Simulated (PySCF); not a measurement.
The aim was a calculation of H₄AlFO₂SSi, singlet, geometry from GFN2-xTB (such geometries of metal compounds can be far from the true shape) with CASSCF(10,9)/STO-3G (PySCF).

The PySCF input:
```python
from pyscf import gto, scf, mcscf
import numpy

mol = gto.Mole()
mol.atom = '''
    Si   -1.71571608   -0.87045772    0.31902771
    F    -1.56694497   -1.43722933   -1.17784573
    S    -0.73822654    1.02086306    0.52056645
    Al    1.32675186    0.48081556   -0.01554044
    O     2.40460638    1.69014903   -0.27241282
    O     1.60967936   -1.13783867   -0.10180998
    H    -1.17208276   -1.91506630    1.16417303
    H    -3.11893049   -0.55268156    0.47780506
    H     2.80226594    2.54019578   -0.38050479
    H     2.06084136   -1.95386984   -0.26050504
'''
mol.basis = 'sto-3g'
mol.verbose = 4
mol.build()

mf = scf.RHF(mol)
mf.kernel()
mc = mcscf.CASSCF(mf, 47, 10)
mc.fix_spin_(ss=0.0)
mc.kernel()
occ = numpy.linalg.eigvalsh(mc.fcisolver.make_rdm1(mc.ci, mc.ncas, mc.nelecas))[::-1]
ss = mc.fcisolver.spin_square(mc.ci, mc.ncas, mc.nelecas)[0]
print('natural occupations', occ.round(4), ' <S^2>', round(ss, 4))
```

The log (banner, timings and long lists left out):

```

******** <class 'pyscf.scf.hf.RHF'> ********
method = RHF
initial guess = minao
damping factor = 0
level_shift factor = 0
DIIS = <class 'pyscf.scf.diis.CDIIS'>
diis_start_cycle = 1
diis_space = 8
diis_damp = 0
SCF conv_tol = 1e-09
SCF conv_tol_grad = None
SCF max_cycles = 50
direct_scf = True
direct_scf_tol = 1e-13
Set gradient conv threshold to 3.16228e-05
Initial guess from minao.
init E= -1165.77699238304
  HOMO = -0.38122927488403  LUMO = 0.00326818389546668  gap/eV = 10.46271
cycle= 1 E= -1165.75395289002  delta_E= 0.023  |g|= 0.694  |ddm|= 3.84
  HOMO = -0.183339427183279  LUMO = 0.376959751467996  gap/eV = 15.24652
cycle= 2 E= -1165.94372253667  delta_E= -0.19  |g|= 0.137  |ddm|= 1.25
  HOMO = -0.221700180242966  LUMO = 0.36110411478653  gap/eV = 15.85891
cycle= 3 E= -1165.95112317205  delta_E= -0.0074  |g|= 0.0292  |ddm|= 0.227
  HOMO = -0.23437090206791  LUMO = 0.352479802072491  gap/eV = 15.96902
cycle= 4 E= -1165.95168968569  delta_E= -0.000567  |g|= 0.00516  |ddm|= 0.076
  HOMO = -0.232811509592029  LUMO = 0.353481714868553  gap/eV = 15.95385
cycle= 5 E= -1165.95171045543  delta_E= -2.08e-05  |g|= 0.00119  |ddm|= 0.0153
  HOMO = -0.232982225167489  LUMO = 0.353580926188334  gap/eV = 15.96120
cycle= 6 E= -1165.95171157831  delta_E= -1.12e-06  |g|= 0.000222  |ddm|= 0.00374
  HOMO = -0.23292842183986  LUMO = 0.353551025572377  gap/eV = 15.95892
cycle= 7 E= -1165.95171161565  delta_E= -3.73e-08  |g|= 3.42e-05  |ddm|= 0.00071
  HOMO = -0.232942086612193  LUMO = 0.353546925511747  gap/eV = 15.95918
cycle= 8 E= -1165.95171161674  delta_E= -1.09e-09  |g|= 1.01e-05  |ddm|= 0.00012
  HOMO = -0.232937765224963  LUMO = 0.353547158368578  gap/eV = 15.95907
cycle= 9 E= -1165.95171161685  delta_E= -1.13e-10  |g|= 2.45e-06  |ddm|= 4.39e-05
  HOMO = -0.232938324130143  LUMO = 0.353547351198106  gap/eV = 15.95909
Extra cycle  E= -1165.95171161685  delta_E= -4.77e-12  |g|= 1.09e-06  |ddm|= 7.04e-06
converged SCF energy = -1165.95171161685
Traceback (most recent call last):
  File "input.py", line 25, in <module>
  File "site-packages/pyscf/mcscf/mc1step.py", line 870, in kernel
  File "site-packages/pyscf/mcscf/casci.py", line 878, in check_sanity
AssertionError
```

Question: Diagnose this run.

Answer: The active space reaches past the basis. The run stops with an error: `AssertionError`. Mend: 9 orbitals.
```diff
 mf.kernel()
-mc = mcscf.CASSCF(mf, 47, 10)
+mc = mcscf.CASSCF(mf, 9, 10)
 mc.fix_spin_(ss=0.0)
```
The mended run converges to -1165.99908 Eh.
